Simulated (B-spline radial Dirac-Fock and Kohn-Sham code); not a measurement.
**Np 6p3/2: cross section and angular parameters**

System: the free neptunium atom, [Rn] 5f4 6d1 7s2; threshold 24.65 eV (orbital energy of the model). Method: Dirac-Hartree-Slater photoionisation with a Latter tail; cross sections with all multipoles, angular parameters from the dipole term and its interference with E2. Computed with a radial finite-basis atomic code.

Input file task.json (cfg lists n, l and occupation; rrms is the nuclear radius in fm):

```json
{"items": [{
  "Z": 93,
  "q": 0,
  "cfg": [[1, 0, 2], [2, 0, 2], [2, 1, 6], [3, 0, 2], [3, 1, 6], [3, 2, 10], [4, 0, 2], [4, 1, 6], [4, 2, 10], [4, 3, 14], [5, 0, 2], [5, 1, 6], [5, 2, 10], [5, 3, 4], [6, 0, 2], [6, 1, 6], [6, 2, 1], [7, 0, 2]],
  "A": 237,
  "rrms": 5.7436,
  "do": "xps",
  "hv": [60, 74.2, 81.2, 100.0, 124.0, 150, 180.0, 184.0, 200, 207.0, 304.0, 343.0, 346.0, 400, 713.0, 753.0, 1300.0, 1330.0, 1830.0, 1940.0, 2984.4, 3390.0, 4000, 5030.0, 6000, 7150.0, 9930.0, 10900.0, 13600.0, 15000],
  "edges": {"K": 118669.0, "L1": 22427.0, "L2": 21600.0, "L3": 17610.0, "M1": 5739.0, "M2": 5366.0, "M3": 4435.0, "M4": 3849.0, "M5": 3664.0, "N1": 1501.0, "N2": 1328.0, "N3": 1085.0, "N4": 816.0, "N5": 771.0, "N6": 414.0, "N7": 403.0, "O1": 338.0, "O2": 274.0, "O3": 206.0, "O4": 109.0, "O5": 101.0}
}]}
```

Run with: `python xray2_run.py task.json out`

| hν (eV) | σ (kb) | β | γ | δ |
| --- | --- | --- | --- | --- |
| 60 | 942 | 1.503 | 0.254 | -0.018 |
| 74.2 | 515 | 1.030 | 0.316 | -0.026 |
| 81.2 | 409 | 0.806 | 0.318 | -0.028 |
| 100 | 254 | 0.299 | 0.265 | -0.024 |
| 124 | 167 | -0.092 | 0.152 | -0.011 |
| 150 | 121 | -0.268 | 0.044 | 0.005 |
| 180 | 93.2 | -0.290 | -0.032 | 0.020 |
| 184 | 90.4 | -0.285 | -0.038 | 0.022 |
| 200 | 80.7 | -0.254 | -0.058 | 0.028 |
| 207 | 77.0 | -0.236 | -0.063 | 0.030 |
| 304 | ? | ? | ? | ? |
| 343 | 40.7 | 0.208 | 0.006 | 0.045 |
| 346 | 40.3 | 0.217 | 0.009 | 0.045 |
| 400 | 33.7 | 0.364 | 0.062 | 0.044 |
| 713 | 15.8 | 0.889 | 0.276 | 0.025 |
| 753 | 14.6 | 0.931 | 0.291 | 0.022 |
| 1300 | 6.53 | 1.282 | 0.321 | 0.001 |
| 1330 | 6.30 | 1.294 | 0.317 | 0.001 |
| 1830 | 3.78 | 1.444 | 0.235 | -0.006 |
| 1940 | 3.44 | 1.468 | 0.215 | -0.006 |
| 2984.4 | 1.65 | 1.613 | 0.051 | -0.005 |
| 3390 | 1.31 | 1.647 | 0.008 | -0.003 |
| 4000 | 0.962 | 1.684 | -0.033 | 0.001 |
| 5030 | 0.619 | 1.726 | -0.051 | 0.007 |
| 6000 | 0.436 | 1.750 | -0.024 | 0.012 |
| 7150 | 0.304 | 1.767 | 0.044 | 0.016 |
| 9930 | 0.150 | 1.783 | 0.299 | 0.026 |
| 10900 | 0.122 | 1.783 | 0.402 | 0.028 |
| 13600 | 0.0729 | 1.777 | 0.698 | 0.034 |
| 15000 | 0.0578 | 1.771 | 0.851 | 0.037 |

Q: Give the values at 304 eV.

A: σ = 47.3 kb, β = 0.086, γ = -0.031, δ = 0.044.
